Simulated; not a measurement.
Reaction (formal exchange of groups at a B–N bond): `CCNBN` + `BC` → `CBBN` + `CCN`

Gas-phase electronic energies from the program, PBE0-D4/def2-TZVP geometries. CCSD(T)/CBS adds triple-zeta CCSD(T) − MP2 to the extrapolated MP2 energy (def2 sets, frozen cores). This one scheme is used for every species. DFT in def2-TZVPP. B3LYP here is the variant with VWN-RPA as its local correlation; programs differ in this. Each species was taken in one conformer, which may not be the lowest.

| level | ΔE (kcal/mol) | difference from CCSD(T)/CBS |
| --- | --- | --- |
| PBE-D4 | 26.4 | -2.2 |
| r2SCAN-D4 | 28.4 | -0.2 |
| B3LYP-D4 | 29.0 | 0.4 |
| B2PLYP | 29.4 | 0.8 |
| PBE | 26.1 | -2.5 |
| r2SCAN | 28.3 | -0.3 |
| B3LYP | 28.6 | 0.0 |
| HF/def2-TZVPP | 31.0 | 2.4 |
| SCS-MP2/def2-TZVPP | 30.2 | 1.6 |
| CCSD/def2-TZVPP | 28.9 | 0.3 |
| CCSD(T)/def2-TZVPP | 28.8 | 0.2 |
| HF/def2-QZVPP | 31.1 | 2.5 |
| MP2/def2-QZVPP | 30.5 | 1.9 |
| SCS-MP2/def2-QZVPP | 30.1 | 1.5 |
| MP2/CBS(def2) | 30.4 | 1.8 |
| CCSD/CBS(def2) | 28.8 | 0.2 |
| CCSD(T)/CBS | 28.6 | 0 |

Largest T1 diagnostic among the species: 0.012.

From PBE to PBE0 (25 % exact exchange), in def2-TZVPP and without D4, ΔE moves by +1.2 kcal/mol.

CCSD(T)/CBS has its own doubt, a few kJ/mol and more with outer-core shells, so smaller differences from it don't rank the levels.

Wall-clock times of runs on species here (7 to 14 atoms): PBE0-D4/def2-TZVPP single point (4 runs), 1.2 to 2.9 s each; B3LYP-D4/def2-TZVPP single point (4 runs), 1.6 to 4.8 s each; PBE0-D4/def2-TZVP relaxation (4 runs), 7.5 to 27 s each; CCSD(T)/def2-TZVPP single point (4 runs), 7 s to 3.3 min each. They ran on 2 to 4 threads of Arm Neoverse V2 (where recorded). Some hosts were shared, and the program was a development build.
